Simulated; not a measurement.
Reactions of `OB(S)Cl`.

Computed with an electronic-structure code on PBE0-D4/def2-TZVP structures; ΔE is electronic, products minus reactants. CCSD(T)/CBS adds triple-zeta CCSD(T) − MP2 to the extrapolated MP2 energy (def2 sets, frozen cores). This one scheme is used for every species, atoms too. DFT in def2-TZVPP. Open shells (•) are unrestricted, without spin–orbit coupling. Spin–orbit coupling would lower the free atoms: a little for Cl. For Br outer-core shells are correlated without core-valence functions, so the limit isn't a true one: a few kJ/mol of doubt a bond, and 10 to 20 or more in all where bonds break to atoms. Scalar relativity is left out up to krypton. Each species was taken in one conformer, which may not be the lowest.

```
                            reaction  CCSD(T)/CBS(def2) (kJ/mol)
  `OB(S)Cl` + HCl → `OB(Cl)Cl` + H₂S                           ?
        `OB(S)Cl` + H₂ → `OBS` + HCl                          64
    `OB(S)Cl` + H₂S → `OB(S)S` + HCl                          25
  `OB(S)Cl` + HCl → `SB(Cl)Cl` + H₂O                          44
  `OB(S)Cl` + HBr → `SB(Cl)Br` + H₂O                          50
          `OB(S)Cl` → `O[B]S`• + Cl•                         515
       `OB(S)Cl` + H₂ → `OBCl` + H₂S                          39
   `OB(S)Cl` + NH₃ → `NB(O)Cl` + H₂S                           ?
`OB(S)Cl` + CH₃SH → `CSB(O)Cl` + H₂S                          -8
     `OB(S)Cl` → `O[B]Cl`• + `[SH]`•                           ?
```

Question: Fill in the missing values. (An estimate is asked.)

Answer: the program gave: `OB(S)Cl` + HCl → `OB(Cl)Cl` + H₂S: -13.1 kJ/mol; `OB(S)Cl` + NH₃ → `NB(O)Cl` + H₂S: -44.7 kJ/mol; `OB(S)Cl` → `O[B]Cl`• + `[SH]`•: +451.4 kJ/mol.

Largest T1 diagnostic: 0.016, for `O[B]S`•.

Wall-clock times of runs on species here (2 to 9 atoms): PBE0-D4/def2-TZVPP single point (19 runs), 0.05 to 4.3 s each; PBE0-D4/def2-TZVP vibrational analysis (16 runs), 0.15 to 97 s each. They ran on 2 to 4 threads of various AMD EPYC, Arm Neoverse and Intel Xeon processors (where recorded). Some hosts were shared, and the program was a development build.
